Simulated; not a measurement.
Species: the lead ion Pb3+. Configuration: [Kr] 4d10 4f14 5s2 5p5.5 5d10 6s1 6p0.5 (fractional occupations, a model configuration). All-electron calculation, scalar-relativistic Kohn-Sham, PBE, spin-polarised, spherical densities, point nucleus; open shells are filled with parallel spins first (spin-orbit coupling, left out, can overturn this in heavy ions). Program: a radial shooting solver on a logarithmic mesh with Libxc functionals.

Normalised radial functions P(r) = r R(r), r in bohr:

```
   r/bohr * 5p up, o 6p up, + 6p down (the largest magnitude, 1.17, reaches the edge; | marks zero, & curves that meet)
 0.000715                             &
0.0009613                             &
 0.001303                             &
 0.001766                             &
 0.002374                             &
 0.003217                             &
 0.004326                             &*
 0.005862                             &*
 0.007882                             |&*
  0.01068                             |& *
  0.01448                             |&  *
  0.01946                             | &   *
  0.02638                             |  &   *
  0.03547                             |  &   *
  0.04806                             | &   *
  0.06514                             &*
  0.08758                        *  & |
   0.1187                   *     &   |
   0.1596                     *    &  |
   0.2163                             |& *
   0.2931                             |    &        *
   0.3941                             |   &      *
   0.5341                      *   &  |
   0.7181     *               &       |
   0.9732  *                    o+    |
    1.308           *                 |   &
    1.773                      *      |             &
    2.403                           * |                &
    3.231                             *           &
    4.379                             *    &
    5.887                             *&
    7.979                             &
```

5p up: eigenvalue -118.48 eV, 3 radial nodes at r = 0.0693, 0.200, 0.485 bohr, <r> = 0.972 bohr, 90 % of the charge inside 1.40 bohr. 6p up: eigenvalue -27.786 eV, 4 radial nodes at r = 0.0692, 0.199, 0.471, 1.16 bohr, <r> = 2.52 bohr, 90 % of the charge inside 3.62 bohr. 6p down (empty): eigenvalue -26.314 eV, 4 radial nodes at r = 0.0692, 0.198, 0.471, 1.16 bohr, <r> = 2.53 bohr, 90 % of the charge inside 3.62 bohr.

The run behind this took 0.36 s of wall time on one thread (processor not recorded).
